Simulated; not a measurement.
Reactions of `FB(F)[SeH]`.

Computed with an electronic-structure code on PBE0-D4/def2-TZVP structures; ΔE is electronic, products minus reactants. CCSD(T)/CBS is the MP2 limit (def2-TZVPP, def2-QZVPP) plus CCSD(T) − MP2 in def2-TZVPP, frozen cores. This one scheme is used for every species. Functionals use def2-TZVPP. Elements past krypton have def2 core potentials. For Ge, Se, Sn outer-core shells are correlated without core-valence functions, which leaves a few kJ/mol of doubt a bond. Scalar relativity is left out up to krypton. One conformer a species, not always the lowest.

```
                                                                             reaction  ωB97M-V (eV)  B97M-V (eV)  HF/CBS(def2) (eV)  ωB97X-V (eV)  CCSD(T)/CBS(def2) (eV)
`FB(F)[SeH]` + `[SH][Ge]([Cl])([Cl])[Cl]` → `FB(Cl)[SeH]` + `[F][Ge]([SH])([Cl])[Cl]`          0.70         0.67               0.78          0.67                    0.69
                            `FB(F)[SeH]` + `C=[N][SnH3]` → `C=NB(F)F` + `[SeH][SnH3]`         -1.05        -0.98              -1.23         -1.01                   -1.00
           `FB(F)[SeH]` + `[F][GeH]([SH])[Cl]` → `FB[SeH]` + `[F][Ge]([F])([SH])[Cl]`          0.85         0.88               0.84          0.82                    0.83
                      `FB(F)[SeH]` + `CO[Si](O)(O)O` → `COB(F)F` + `O[Si](O)(O)[SeH]`         -0.34        -0.31              -0.34         -0.32                   -0.32
                                                     `FB(F)[SeH]` + H₂ → H₂Se + `FBF`          0.30         0.34               0.04          0.29                    0.31
                            `FB(F)[SeH]` + `N=C[SiH2]O` → `O[SiH2]B(F)F` + `N=C[SeH]`          1.13         1.09               1.13          1.06                    1.13
                                                  `FB(F)[SeH]` + H₂ → `FB[SeH]` + H–F          1.29         1.36               1.25          1.27                    1.20
                                              `FB(F)[SeH]` + `BN` → `NB[SeH]` + `FBF`         -0.09        -0.05              -0.13         -0.09                   -0.13
                            `FB(F)[SeH]` + `OC(F)B(F)F` → `FB(F)B(F)F` + `OC(F)[SeH]`          1.10         1.11               1.17          1.06                    1.08
                                              `FB(F)[SeH]` + NH₃ → `NB(F)[SeH]` + H–F          0.33         0.44               0.43          0.34                    0.28
```

Largest T1 diagnostic: 0.014, for `C=[N][SnH3]`.

Wall-clock times of runs on species here (2 to 12 atoms): PBE0-D4/def2-TZVPP single point (27 runs), 0.05 to 12 s each; B97M-V/def2-TZVPP single point (27 runs), 0.15 to 29 s each; wB97M-V/def2-TZVPP single point (27 runs), 0.15 to 36 s each; MP2/def2-QZVPP single point (20 runs), 7 to 69 s each; PBE0-D4/def2-TZVP relaxation (27 runs), 0.15 s to 2 min each; PBE0-D4/def2-TZVP vibrational analysis (27 runs), 0.15 s to 5.5 min each. They ran on 2 to 4 threads of various AMD EPYC and Arm Neoverse processors (where recorded). Some hosts were shared, and the program was a development build.
